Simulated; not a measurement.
Hf IV, 69 electrons, occupied as [Kr] 4d10 4f14 5s2 5p4 5d1 6p2 (not the ground configuration). Method: Dirac Kohn-Sham, PBE, spin-unpolarised, spherical densities, finite nucleus; open shells fill j = l - 1/2 first; Fermi nuclear charge, rms radius 5.347 fm; computed with a radial shooting solver on a logarithmic mesh with Libxc functionals.

Radial electron density D(r) = 4 pi r^2 rho(r):

| r (bohr) | D(r) (e/bohr) |
|---|---|
| 0.001474 | 12.56 |
| 0.001716 | 15.72 |
| 0.001998 | 19.55 |
| 0.002326 | 24.16 |
| 0.002708 | 29.61 |
| 0.003128 | 35.61 |
| 0.003641 | 42.84 |
| 0.004239 | 50.91 |
| 0.004934 | 59.67 |
| 0.005745 | 68.82 |
| 0.006688 | 77.91 |
| 0.007723 | 85.96 |
| 0.008991 | 93.19 |
| 0.01047 | 98.43 |
| 0.01219 | 101.1 |
| 0.01419 | 101.0 |
| 0.01651 | 98.37 |
| 0.01923 | 94.38 |
| 0.0222 | 90.89 |
| 0.02585 | 89.58 |
| 0.03009 | 92.53 |
| 0.03503 | 100.4 |
| 0.04078 | 111.8 |
| 0.04748 | 123.3 |
| 0.05483 | 129.9 |
| 0.06383 | 129.2 |
| 0.07431 | 120.6 |
| 0.08651 | 108.7 |
| 0.1007 | 101.1 |
| 0.1172 | 102.9 |
| 0.1354 | 111.4 |
| 0.1576 | 118.7 |
| 0.1835 | 114.3 |
| 0.2136 | 96.16 |
| 0.2487 | 73.77 |
| 0.2895 | 60.36 |
| 0.3344 | 60.67 |
| 0.3893 | 67.85 |
| 0.4532 | 70.32 |
| 0.5276 | 62.42 |
| 0.6142 | 47.76 |
| 0.715 | 33.39 |
| 0.8323 | 23.28 |
| 0.9613 | 17.34 |
| 1.119 | 12.90 |
| 1.303 | 9.006 |
| 1.517 | 5.623 |
| 1.766 | 3.231 |
| 2.055 | 1.960 |
| 2.374 | 1.463 |
| 2.763 | 1.199 |
| 3.217 | 0.8942 |
| 3.745 | 0.5344 |
| 4.36 | 0.2441 |
| 5.076 | 0.08251 |
| 5.862 | 0.02135 |
| 6.824 | 0.003454 |
| 7.945 | 0.0003542 |

D(r) has 4 maxima, at r = 0.0131, 0.0585, 0.163, 0.439 bohr, and minima at 0.0252, 0.106, 0.309 bohr, inside which lie 2.01, 11.12, 29.83 electrons.

Timing: the calculation behind this took 0.2 s of wall time on one thread (processor not recorded).
